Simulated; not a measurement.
Cost and error against full CI for [SiH3]+ (multiplicity 1, 33 basis functions): one start relaxed (with any descent from a saddle) and its vibrations computed at each level with the program in cc-pVDZ; correlated levels with the program's default frozen cores. Costs are ratios of processor time on one shared machine, given to one figure, and levels within a factor of 2 count as equal; they include the program's searches for a lower electronic state, finite-difference vibrations and, for the cheapest levels, a share of start-up time; FCI started from a pre-relaxed geometry, so its cost is a lower bound. The cheapest run took about 4 core-seconds; the ratios of the correlated levels grow steeply with the size of the molecule.

End geometry at FCI (restricted):

```xyz
4

Si     0.0000     0.0000     0.0000
H      1.4768     0.0000     0.0000
H     -0.7384     1.2790     0.0000
H     -0.7384    -1.2790     0.0000
```
Charge +1, spin multiplicity 1.

```csv
level,relative cost,geometry steps,largest bond-length error (Å),"mean absolute wavenumber error, modes matched by rank (cm⁻¹)"
HF,1,4,0.011,88
MP2,1,4,0.006,40
r2SCAN,2,4,0.005,18
CCSD(T),2,4,0.000,2
FCI,100,2,zero by definition,zero by definition
```

FCI costs about 100 times the cheapest level here. Below it, the mean wavenumber error runs from 2 cm⁻¹ (CCSD(T)) to 88 cm⁻¹ (HF).

Full CI is exact within this basis and frozen core, and small bases are far from the limit.

FCI: Full CI is exact only within this basis and frozen core, and gives the lowest state of the symmetry of its starting determinant.
